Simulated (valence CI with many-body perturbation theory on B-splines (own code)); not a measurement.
Which ion has this spectrum?

A relativistic CI+MBPT calculation for an atom or ion with 34 electrons gives these levels (eV):

| J | Parity | E | g |
| --- | --- | --- | --- |
| 2 | even | 0.00 | 1.33 |
| 0 | even | 14.09 |  |
| 2 | odd | 258.39 | 1.05 |
| 0 | odd | 263.24 |  |
| 1 | odd | 264.69 | 1.08 |
| 3 | odd | 265.04 | 1.07 |
| 4 | odd | 366.45 | 1.24 |
| 2 | odd | 373.98 | 1.22 |
| 3 | odd | 389.47 | 1.21 |
| 1 | odd | 395.91 | 1.06 |
| 2 | even | 521.98 | 0.77 |
| 0 | even | 536.99 |  |
| 1 | even | 541.94 | 1.49 |
| 2 | even | 548.23 | 1.15 |

The energies are calculated, and their last digits are not significant.

Question: Which is it?
A. Rf70+
B. Lr69+
C. Fm66+
D. No68+

Answer: D. No68+, ground level (4s^2 4p1/2^2 4p3/2^2) J=2.

Time and hardware: the run behind this took 12 min of wall time on one thread of Intel Xeon at 2.3 GHz. The host was shared with other jobs.
